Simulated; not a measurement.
A set of 12 reactions (redistribution), with CCSD(T)/CBS values in kJ/mol:

```tsv
reaction	ΔE
`[BH2][Zn][SiH2][ZnH]` + `O[SiH2]S[SiH3]` → `[BH2][Zn][S][SiH3]` + `O[SiH2][SiH2][ZnH]`	-11.3
`[OH][In]([Cl])[Cl]` + `[SH][Ga]([SH])[SH]` → `[SH][In]([Cl])[Cl]` + `[OH][Ga]([SH])[SH]`	-31.9
`[F][AlH][SiH2][SiH2][AlH2]` + `CBS[SiH3]` → `CB[SiH2][SiH2][AlH2]` + `[F][AlH][S][SiH3]`	49.7
`F[SiH2]N[Si](F)(Cl)Cl` + `N#C[SiH](F)F` → `N#C[Si](F)(Cl)Cl` + `F[SiH2]N[SiH](F)F`	0.1
`C[SiH](F)[SiH2]S` + `C[BH][GaH][CH3]` → `[CH3][GaH][SiH2]S` + `CB[SiH](C)F`	-14.5
`N[SiH]([SiH3])CCl` + `C[Te][SiH](O)F` → `O[SiH]([SiH3])CCl` + `C[Te][SiH](N)F`	-2.0
`C[O][Ge][OH]` + `BC(=C)SC` → `C[O][Ge][S]C` + `BC(=C)O`	26.2
`C[Si](N)(O)[SiH3]` + `C[O][Mg][O][SiH3]` → `C[Si](C)(N)O` + `[SiH3][O][Mg][O][SiH3]`	-239.9
`[SiH3][SiH2]SCS` + `F[SiH](Cl)C[SiH3]` → `F[SiH](Cl)[SiH2][SiH3]` + `[SiH3]CSCS`	129.5
`BO[SiH3]` + `O=CS[SiH3]` → `O=CBO[SiH3]` + `[SiH3]S`	6.3
`[SiH3]C#C[SiH2]Cl` + `BCCN` → `BCC[SiH2]Cl` + `NC#C[SiH3]`	16.1
`C=C[SiH](O)Cl` + `C[S][MgH]` → `C=C[SiH2]Cl` + `C[S][Mg][OH]`	-18.1
```

Calculated with an electronic-structure code (gas phase, PBE0-D4/def2-TZVP geometries, no zero-point term in ΔE). CCSD(T)/CBS is the MP2 limit (def2-TZVPP, def2-QZVPP) plus CCSD(T) − MP2 in def2-TZVPP, frozen cores. This one scheme is used for every species. DFT in def2-TZVPP. B3LYP here is the variant with VWN-RPA as its local correlation; programs differ in this. def2 core potentials past Kr. For Ga, Ge, In, Mg, Te outer-core shells are correlated without core-valence functions, which leaves a few kJ/mol of doubt a bond. Scalar relativity is left out up to krypton. Each species was taken in one conformer, which may not be the lowest. Close contacts that the SMILES don't draw, and that count in the energies: Al···F 1.96 Å in `[F][AlH][SiH2][SiH2][AlH2]`; S···Ga 2.84 Å in `[CH3][GaH][SiH2]S`.

Problem. Give the mean, mean absolute and largest difference (level minus CCSD(T)/CBS, kJ/mol) for: r2SCAN-D4, PBE0-D4, B3LYP-D4, ωB97X-V, ωB97M-V, r2SCAN, PBE0, B3LYP, CCSD/def2-TZVPP, CCSD(T)/def2-TZVPP, MP2/def2-QZVPP, HF/CBS(def2), MP2/CBS(def2), CCSD/CBS(def2). (Estimate.)

Solution. Computed: 
```tsv
level	mean	mean absolute	largest
r2SCAN-D4	0.1	6.1	-16.2
PBE0-D4	0.3	7.9	24.6
B3LYP-D4	0.6	5.3	15.6
ωB97X-V	0.7	4.0	13.7
ωB97M-V	0.6	4.1	12.1
r2SCAN	0.0	6.1	-15.7
PBE0	-0.4	8.2	24.1
B3LYP	-0.7	6.1	15.0
CCSD/def2-TZVPP	0.0	2.1	7.4
CCSD(T)/def2-TZVPP	0.7	2.2	8.4
MP2/def2-QZVPP	0.5	4.3	-12.0
HF/CBS(def2)	-1.4	6.2	13.8
MP2/CBS(def2)	0.2	4.6	-13.0
CCSD/CBS(def2)	-0.7	1.4	-4.5
```

The largest T1 diagnostic in the set is 0.017, for `O=CS[SiH3]` (customary mark 0.02).

CCSD(T)/CBS is a level of theory with its own doubt, and the functionals carry their triple-zeta basis error, so these figures describe this set and don't rank the functionals.

Wall-clock times of runs on species here (5 to 15 atoms): PBE0-D4/def2-TZVPP single point (48 runs), 1 to 15 s each on 2 to 4 threads, plus one NVIDIA H100 GPU for 3 of the runs; wB97X-V/def2-TZVPP single point (48 runs), 2.7 to 32 s each on 2 to 4 threads, plus one NVIDIA H100 GPU for 3 of the runs; MP2/def2-QZVPP single point (41 runs), 3.5 to 74 s each on 2 to 4 threads, plus one NVIDIA H100 GPU for 4 of the runs; CCSD(T)/def2-TZVPP single point (45 runs), 3.8 s to 20 min each on 2 to 4 threads, plus one NVIDIA H100 GPU for 8 of the runs. They ran on various AMD EPYC, Arm Neoverse and Intel Xeon processors (where recorded). Some hosts and some GPUs were shared, and the program was a development build.
